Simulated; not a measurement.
The input (input.yaml):

```yaml
crystal:
  periodic: [false, false, false]
  atoms:
    - { symbol: Al, position_ang: [0.0, 0.0, 0.0] }
    - { symbol: Cl, position_ang: [0.0, 0.0, 2.58] }
    - { symbol: "N", position_ang: [1.6627, 0.0, -0.96] }
    - { symbol: H, position_ang: [2.1293, -0.9179, -1.2118] }
    - { symbol: H, position_ang: [2.1141, 0.9179, -1.2382] }
    - { symbol: H, position_ang: [-1.351, 0.0, -0.78] }
    - { symbol: S, position_ang: [0.1147, 2.4267, 0.8072] }
    - { symbol: H, position_ang: [0.6673, 2.4659, 2.093] }
    - { symbol: H, position_ang: [0.069, 1.4593, 2.0709] }
basis:
  gaussian: { orbitals: def2-SVP }
hamiltonian:
  xc: hf
relax:
  f_tol: 0.15
  max_steps: 25
  restrain:
    - { distance: [0, 6], at: 2.26, k: 30.0 }
    - { distance: [8, 1], at: 1.37, k: 30.0 }
    - { distance: [0, 1], at: 3.43, k: 30.0 }
    - { distance: [8, 6], at: 2.6, k: 30.0 }
```

Run as:

```bash
$ dft run input.yaml --threads 2 --pin off --max-ram 3072MiB --backend cpu --events-out ev --progress --plain --runs-dir out
```

Hardware: 2 threads of Arm Neoverse V1, with other jobs on the host.

Task: Roughly how long does this run take, and how much memory?

Result: 16 s, with a peak of 0.17 GiB, for 12 ionic steps.
